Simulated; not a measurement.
Two members of one family (E4), computed with an electronic-structure code in the gas phase; def2 core potentials for Sb, no spin–orbit coupling. The two geometries come from different levels. Binding counts from free atoms in the multiplicity of their measured ground term, without zero-point energy. The structures are stationary points that may keep the symmetry of their start.

First: PPPSb tetrahedron (singlet, charge 0, PBE0-D4/def2-SVP geometry).

```xyz
4

P    -1.224    0.653    0.101
P    -0.287   -1.356    0.111
P     0.420    0.190   -1.312
Sb    1.091    0.514    1.099
```

```tsv
level	HOMO (eV)	LUMO (eV)	gap (eV)	binding per atom (eV)
PBE-D4/def2-SVP	-6.13	-2.11	4.01	2.97
BLYP-D4/def2-TZVP	-5.84	-2.03	3.81	2.96
r2SCAN-D4/def2-TZVP	-6.31	-2.07	4.24	2.87
PBE0-D4/def2-SVP	-7.08	-1.46	5.62	2.74
r2SCAN0-D4/def2-TZVP	-7.13	-1.44	5.69	2.72
```

Second: PSbSbSb tetrahedron (singlet, charge 0, r2SCAN-D4/def2-SVP geometry).

Cartesian coordinates in Å:
```
P 1.487 -0.087 0.061
Sb -0.384 1.568 -0.544
Sb -0.579 -0.284 1.576
Sb -0.523 -1.197 -1.093
```

Estimate the same table for the second.


| level | HOMO (eV) | LUMO (eV) | gap (eV) | binding per atom (eV) |
| --- | --- | --- | --- | --- |
| PBE-D4/def2-SVP | -5.57 | -2.11 | 3.46 | 2.55 |
| BLYP-D4/def2-TZVP | -5.36 | -2.06 | 3.30 | 2.55 |
| r2SCAN-D4/def2-TZVP | -5.81 | -2.10 | 3.71 | 2.37 |
| PBE0-D4/def2-SVP | -6.45 | -1.52 | 4.93 | 2.32 |
| r2SCAN0-D4/def2-TZVP | -6.57 | -1.53 | 5.04 | 2.22 |

Cost: 18 timed runs behind this (inputs of 4 atoms) needed 1.6 to 46 s of wall time each (median 10 s), on 2 to 4 threads of Arm Neoverse V1 or Intel Xeon at 2.5 GHz. For example: PBE-D4/def2-SVP single point (2 runs), 1.6 to 2.8 s each; r2SCAN-D4/def2-TZVP single point (6 runs), 9.5 to 46 s each. Each time covers all that its run computed. The hosts were shared with other jobs. The program was a development build.
